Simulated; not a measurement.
Reactions of FH6NOSiSn (`[NH2][SnH]([OH])[SiH2]F`).

Gas-phase electronic energies from the program, PBE0-D4/def2-TZVP geometries. CBS: MP2 limit from def2 TZ/QZ plus the TZ coupled-cluster correction, frozen cores. This one scheme is used for every species. DFT in def2-TZVPP. def2 core potentials past Kr. For Ga, Sn outer-core shells are correlated without core-valence functions, which leaves a few kJ/mol of doubt a bond. Scalar relativity is left out up to krypton. Each species was taken in one conformer, which may not be the lowest.

| reaction | MP2/CBS(def2) (kJ/mol) | CCSD/CBS(def2) (kJ/mol) | HF/CBS(def2) (kJ/mol) | PBE0-D4 (kJ/mol) |
| --- | --- | --- | --- | --- |
| `[NH2][SnH]([OH])[SiH2]F` + HCl → `F[SiH2]Cl` + `[NH2][SnH2][OH]` | -88 | -85 | -104 | -77 |
| `[NH2][SnH]([OH])[SiH2]F` + `C[SiH2]CF` → `[NH2][SnH]([OH])[F]` + `C[SiH2]C[SiH2]F` | -203 | -190 | -187 | -174 |
| `[NH2][SnH]([OH])[SiH2]F` → `N[SiH](F)[O][SnH3]` | -192 | -196 | -226 | -185 |
| `[NH2][SnH]([OH])[SiH2]F` + H₂ → `[NH2][SnH2][OH]` + `F[SiH3]` | 7 | -2 | -32 | 8 |
| `[NH2][SnH]([OH])[SiH2]F` + `C=O` → `[NH2][SnH]([OH])[CH]=O` + `F[SiH3]` | 36 | 38 | 36 | 42 |
| `[NH2][SnH]([OH])[SiH2]F` + `FC[SiH2]F` → `F[SiH2]C[SiH2]F` + `[NH2][SnH]([OH])[F]` | -208 | -195 | -195 | -178 |
| `[NH2][SnH]([OH])[SiH2]F` + `[NH2][Ga]([SH])[SH]` → `[NH2][Ga]([SH])[SiH2]F` + `[NH2][SnH]([OH])[SH]` | 22 | 21 | 24 | 20 |
| `[NH2][SnH]([OH])[SiH2]F` + `C=CC` → `C=C(C)[SiH2]F` + `[NH2][SnH2][OH]` | 16 | 18 | 12 | 22 |
| `[NH2][SnH]([OH])[SiH2]F` + `OCF` → `FCO[SiH2]F` + `[NH2][SnH2][OH]` | -85 | -86 | -110 | -70 |
| `[NH2][SnH]([OH])[SiH2]F` + `C[S][AlH2]` → `F[SiH2][S][AlH2]` + `[CH3][SnH]([NH2])[OH]` | -126 | -116 | -114 | -104 |

**Question.** Give the CCSD(T)/CBS values in the same order. (Estimate.)

**Answer.** Computed: -83, -190, -192, 3, 36, -196, 20, 18, -83, -117 kJ/mol.

Largest T1 diagnostic: 0.015, for `C=O`.

Wall-clock times of runs on species here (2 to 14 atoms): PBE0-D4/def2-TZVPP single point (24 runs), 0.05 to 6 s each; PBE0-D4/def2-TZVP vibrational analysis (19 runs), 0.15 s to 3.1 min each. They ran on 2 to 4 threads of various AMD EPYC and Arm Neoverse processors (where recorded). Some hosts were shared with other jobs. The program was a development build.
